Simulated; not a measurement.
All-electron atom: Np LXXXIX in [He] 2s2 2p1. Calculated with a radial shooting solver on a logarithmic mesh with Libxc functionals: Dirac Kohn-Sham, exchange-only PBE, spin-unpolarised, spherical densities, finite nucleus; open shells fill j = l - 1/2 first; Fermi nuclear charge, rms radius 5.7436 fm.

Normalised radial functions P(r) = r R(r) (large component), r in bohr:

r,1s1/2,2p1/2
0.001133,3.1562,0.2388
0.001499,3.7518,0.3102
0.001983,4.4101,0.4062
0.002624,5.1085,0.5365
0.003444,5.7851,0.7084
0.004557,6.4138,0.9484
0.006029,6.8783,1.2717
0.007978,7.0595,1.6974
0.01056,6.8371,2.2356
0.01397,6.1329,2.8721
0.01848,4.9710,3.5455
0.02426,3.5668,4.1125
0.03209,2.1306,4.4148
0.04246,1.0090,4.2282
0.05618,0.3515,3.4678
0.07434,0.0816,2.3096
0.09836,0.0111,1.1654
0.1301,0.0007,0.4064
0.1708,0.0000,0.0914

1s1/2: eigenvalue -130718 eV, 0 radial nodes, <r> = 0.0134 bohr, 90 % of the charge inside 0.0248 bohr. 2p1/2: eigenvalue -32339 eV, 0 radial nodes, <r> = 0.0432 bohr, 90 % of the charge inside 0.0730 bohr.

The calculation behind this needed 0.02 s on one thread (processor not recorded).
